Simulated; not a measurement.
A set of 12 reactions (redistribution), with CCSD(T)/CBS values in kJ/mol:

```json
{"reaction": "`[CH3][InH][Br]` + `[Na][Br]` → `[Br][InH][Br]` + `[CH3][Na]`", "ΔE": "152.5"}
{"reaction": "`[NH2][In]([F])[SH]` + `CC[Si]OC` → `C[O][In]([NH2])[F]` + `CC[Si]S`", "ΔE": "92.9"}
{"reaction": "`C[Si](F)(F)F` + `O=C=N[Si](F)(F)F` → `F[Si](F)(F)F` + `C[Si](F)(F)N=C=O`", "ΔE": "3.6"}
{"reaction": "`C#C[SiH2]B(C)F` + `[Cl][AlH][Cl]` → `CB(F)[SiH3]` + `C#[C][Al]([Cl])[Cl]`", "ΔE": "-21.9"}
{"reaction": "`CNB(N)O` + `[SiH3]O[SiH2][SiH3]` → `NB(O)O[SiH3]` + `CN[SiH2][SiH3]`", "ΔE": "21.3"}
{"reaction": "`[F][Al]([Br])[Br]` + `CN[SiH](C)N` → `C[NH][Al]([F])[Br]` + `C[SiH](N)Br`", "ΔE": "11.1"}
{"reaction": "`C[SiH2]B1N[SiH2]1` + `OB[TeH]` → `[TeH]B1N[SiH2]1` + `C[SiH2]BO`", "ΔE": "15.9"}
{"reaction": "`[NH]=[W](=[NH])([OH])[Cl]` + `CNBN` → `[NH]=[W](=[NH])([NH2])[Cl]` + `CNBO`", "ΔE": "-11.8"}
{"reaction": "`C[Si]1([AlH2])BC1` + `[CH3][SnH]([OH])[Br]` → `C[Si]1(Br)BC1` + `[CH3][SnH]([OH])[AlH2]`", "ΔE": "14.9"}
{"reaction": "`[SiH3][SiH2][GeH2][SiH2][GeH3]` + `[SiH3][SiH2][GaH2]` → `[SiH3][SiH2][SiH2][GeH2][SiH2][SiH3]` + `[GaH2][GeH3]`", "ΔE": "-3.9"}
{"reaction": "`[CH3][SnH2][SiH2]N` + `[SiH3]C[Se][SiH3]` → `[CH3][SnH2][CH2][SiH3]` + `N[SiH2][Se][SiH3]`", "ΔE": "-106.0"}
{"reaction": "`[SiH3]OB(S)S` + `SB(Cl)Cl` → `SB(S)S` + `[SiH3]OB(Cl)Cl`", "ΔE": "-10.1"}
```

Isolated molecules relaxed with PBE0-D4/def2-TZVP; ΔE leaves out vibrations. CCSD(T)/CBS adds triple-zeta CCSD(T) − MP2 to the extrapolated MP2 energy (def2 sets, frozen cores). This one scheme is used for every species. DFT in def2-TZVPP. B3LYP here is the variant with VWN-RPA as its local correlation; programs differ in this. def2 core potentials past Kr. For Br, Ga, Ge, In, Na, Se, Sn, Te, W outer-core shells are correlated without core-valence functions, which leaves a few kJ/mol of doubt a bond. Scalar relativity is left out up to krypton. Each species was taken in one conformer, which may not be the lowest.

(1) Give the mean, mean absolute and largest difference (level minus CCSD(T)/CBS, kJ/mol) for: r2SCAN-D4, B3LYP-D4, ωB97X-V, ωB97M-V, B2PLYP, PBE, r2SCAN, B3LYP, MP2/def2-TZVPP, SCS-MP2/def2-TZVPP, CCSD/def2-TZVPP, MP2/def2-QZVPP, HF/CBS(def2), CCSD/CBS(def2). (Best estimate.)

The largest T1 diagnostic in the set is 0.020, for `[NH]=[W](=[NH])([OH])[Cl]` (customary mark 0.02).

CCSD(T)/CBS is a level of theory with its own doubt, and the functionals carry their triple-zeta basis error, so these figures describe this set and don't rank the functionals.

Answers

(1) Computed: 
| level | mean | mean absolute | largest |
| --- | --- | --- | --- |
| r2SCAN-D4 | 2.3 | 3.4 | 11.8 |
| B3LYP-D4 | 1.2 | 3.6 | 11.5 |
| ωB97X-V | 2.3 | 3.0 | 7.2 |
| ωB97M-V | 1.3 | 2.1 | 7.9 |
| B2PLYP | 0.5 | 2.8 | 6.7 |
| PBE | 0.8 | 7.0 | -17.0 |
| r2SCAN | 2.3 | 3.8 | 11.3 |
| B3LYP | 1.4 | 4.4 | 13.9 |
| MP2/def2-TZVPP | -0.9 | 2.6 | -8.6 |
| SCS-MP2/def2-TZVPP | -0.5 | 2.3 | -9.5 |
| CCSD/def2-TZVPP | 0.8 | 2.1 | 6.5 |
| MP2/def2-QZVPP | -0.9 | 2.2 | -7.2 |
| HF/CBS(def2) | 3.8 | 4.8 | 21.9 |
| CCSD/CBS(def2) | 0.7 | 1.1 | 4.2 |

Wall times of runs on species here (2 to 20 atoms): PBE0-D4/def2-TZVPP single point (48 runs), 0.65 to 7.5 s each on 2 to 4 threads, plus one NVIDIA H100 GPU for 3 of the runs; B3LYP-D4/def2-TZVPP single point (48 runs), 0.85 to 11 s each on 2 to 4 threads, plus one NVIDIA H100 GPU for 3 of the runs; wB97X-V/def2-TZVPP single point (48 runs), 1.9 to 17 s each on 2 to 4 threads, plus one NVIDIA H100 GPU for 3 of the runs; CCSD(T)/def2-QZVPP single point (5 runs), 2.3 to 29 s each on 2 to 4 threads, plus one NVIDIA H100 GPU for 4 of the runs; PBE0-D4/def2-TZVP relaxation (48 runs), 2.9 s to 3.6 min each on 2 to 4 threads, plus one NVIDIA H100 GPU for 5 of the runs; PBE0-D4/def2-TZVP vibrational analysis (33 runs), 9 s to 6.8 min each on 2 to 4 threads, plus one NVIDIA H100 GPU for one of the runs. They ran on various AMD EPYC, Arm Neoverse and Intel Xeon processors (where recorded). Some hosts and some GPUs were shared with other jobs. The program was a development build.
